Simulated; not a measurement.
Consider the ligand exchange at the Si–C bond: `OC(F)([SiH3])[SeH]` + `[OH][Al]([OH])[Br]` → `[OH][Al]([Br])[O][SiH3]` + `OC(F)[SeH]`.

Calculated with an electronic-structure code (gas phase, PBE0-D4/def2-TZVP geometries, no zero-point term in ΔE). CBS: MP2 limit from def2 TZ/QZ plus the TZ coupled-cluster correction, frozen cores. DFT in def2-TZVPP. HSE06 is defined as in plane-wave codes. For Br, Se outer-core shells are correlated without core-valence functions, which leaves a few kJ/mol of doubt a bond. Scalar relativity is left out up to krypton. Each species was taken in one conformer, which may not be the lowest.

Q: Is it downhill or uphill in electronic energy at CCSD(T)/CBS, and by how much? (Best estimate.)

A: the program gave: Downhill: ΔE = -137.0 kJ/mol.

Q: What do these levels give: LDA (SPW92), CAM-B3LYP-D4, ωB97M-V, PBE, revPBE, r2SCAN, PBE0, HSE06, HF/def2-TZVPP, MP2/def2-QZVPP, HF/CBS(def2), CCSD/CBS(def2)? (Best estimate.)

A: Computed: LDA (SPW92) -118.2, CAM-B3LYP-D4 -144.5, ωB97M-V -135.5, PBE -122.6, revPBE -124.7, r2SCAN -135.8, PBE0 -133.6, HSE06 -133.3, HF/def2-TZVPP -174.8, MP2/def2-QZVPP -139.9, HF/CBS(def2) -176.9, CCSD/CBS(def2) -142.5 kJ/mol.

Largest T1 diagnostic among the species: 0.012.

From BLYP to BHLYP (50 % exact exchange), in def2-TZVPP and without D4, ΔE moves by −19.8 kJ/mol. Leaving LDA and LC-ωPBE aside and taking each functional with its dispersion term where it has one, the values, not all of them listed here, spread over 35.7 kJ/mol, from BHLYP-D4 to revPBE-D4. LDA lies +4.4 kJ/mol from PBE without D4.

Wall-clock times of runs on species here (6 to 10 atoms): revPBE-D4/def2-TZVPP single point (4 runs), 1.5 to 7.5 s each; CAM-B3LYP-D4/def2-TZVPP single point (4 runs), 3 to 12 s each; wB97M-V/def2-TZVPP single point (4 runs), 7 to 36 s each; PBE0-D4/def2-TZVP vibrational analysis (4 runs), 88 s to 5.5 min each. They ran on 2 to 4 threads of AMD EPYC 7571 or virtual AMD Turin (where recorded). Some hosts were shared with other jobs. The program was a development build.
